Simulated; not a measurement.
Gas-phase electronic energies from the program, PBE0-D4/def2-TZVP geometries. CCSD(T)/CBS adds triple-zeta CCSD(T) − MP2 to the extrapolated MP2 energy (def2 sets, frozen cores). Functionals use def2-TZVPP. One conformer a species, not always the lowest.

Consider the redistribution: `CCO[SiH2]P` + `N[SiH2][AlH2]` → `CCO[SiH2]N` + `[AlH2][SiH2]P`.

(1) Is it downhill or uphill in electronic energy at CCSD(T)/CBS, and by how much? (Best estimate.)

(2) What do these levels give: PBE-D4, PBE0-D4, ωB97X-V, ωB97M-V, r2SCAN, PBE0, SCS-MP2/def2-TZVPP, CCSD/def2-TZVPP, CCSD(T)/def2-TZVPP, HF/def2-QZVPP, HF/CBS(def2), CCSD/CBS(def2)? (An estimate is asked.)

Largest T1 diagnostic among the species: 0.014.

Results:

(1) The calculation gave: Downhill: ΔE = -0.37 eV.

(2) The calculation gave: PBE-D4 -0.36, PBE0-D4 -0.37, ωB97X-V -0.34, ωB97M-V -0.36, r2SCAN -0.37, PBE0 -0.36, SCS-MP2/def2-TZVPP -0.36, CCSD/def2-TZVPP -0.36, CCSD(T)/def2-TZVPP -0.37, HF/def2-QZVPP -0.34, HF/CBS(def2) -0.34, CCSD/CBS(def2) -0.36 eV.

Wall-clock times of runs on species here: CCSD(T)/def2-TZVPP single point (4 runs), 30 s to 6.5 min each. They ran on 2 to 4 threads of various AMD EPYC, Arm Neoverse and Intel Xeon processors. Shared hosts; development build.
